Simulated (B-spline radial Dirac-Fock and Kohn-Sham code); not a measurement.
**Sg: scattering cross sections and density moments**

System: the free seaborgium atom in the configuration [Rn] 5f14 6d3 7s2 7p1 (not the ground configuration).

Input of the calculation (task.json; shells as n, l, electrons):

```json
{"items": [{
  "Z": 106,
  "q": 0,
  "cfg": [[1, 0, 2], [2, 0, 2], [2, 1, 6], [3, 0, 2], [3, 1, 6], [3, 2, 10], [4, 0, 2], [4, 1, 6], [4, 2, 10], [4, 3, 14], [5, 0, 2], [5, 1, 6], [5, 2, 10], [5, 3, 14], [6, 0, 2], [6, 1, 6], [6, 2, 3], [7, 0, 2], [7, 1, 1]],
  "A": 269,
  "rrms": 5.9666,
  "do": ["scatter"],
  "s": [0.0, 0.05, 0.1, 0.15, 0.2, 0.25, 0.3, 0.35, 0.4, 0.45, 0.5, 0.6, 0.7, 0.8, 0.9, 1.0, 1.1, 1.2, 1.4, 1.6, 1.8, 2.0, 2.5, 3.0, 3.5, 4.0, 5.0, 6.0],
  "pz": [0, 0.1, 0.2, 0.3, 0.4, 0.5, 0.6, 0.8, 1.0, 1.2, 1.4, 1.6, 1.8, 2.0, 2.5, 3.0, 4.0, 5.0, 7.0, 10.0, 15.0, 20.0, 30.0, 40.0, 60.0, 100.0],
  "hv_scatter": [1000, 2000, 5000, 50000, 100000, 200000, 500000, 1000000]
}]}
```

Command: `python xray_run.py task.json out`

Method: Dirac-Fock orbitals of the configuration average with a finite nucleus. Computed with a radial B-spline solver.

- Sum of ⟨r⟩: 62.07 bohr
- Sum of ⟨r²⟩: 100.7 bohr²
- Sum of ⟨1/r⟩: 1036.2 per bohr
- Langevin diamagnetic susceptibility: -79.8 × 10⁻⁶ cm³/mol
- Lamb shielding (α²/3)Σ⟨1/r⟩: 18390 ppm

Coherent scattering is the Thomson cross section weighted by f₀², without anomalous dispersion; incoherent scattering is Klein-Nishina weighted by S. The Lamb formula is the non-relativistic shielding expression. Electron correlation is left out.

```
hν (keV)  coherent (b)  incoherent (b)  incoherent per electron (b)
       1          7183           1.607                       0.0152
       2          6597           4.121                       0.0389
       5          4840           10.58                       0.0999
      50         437.7           39.81                        0.376
     100         146.6           42.41                        0.400
     200         45.10           39.00                        0.368
     500         8.605           29.60                        0.279
    1000         2.328           22.05                        0.208
```

Incoherent scattering overtakes coherent scattering between 200 and 500 keV.
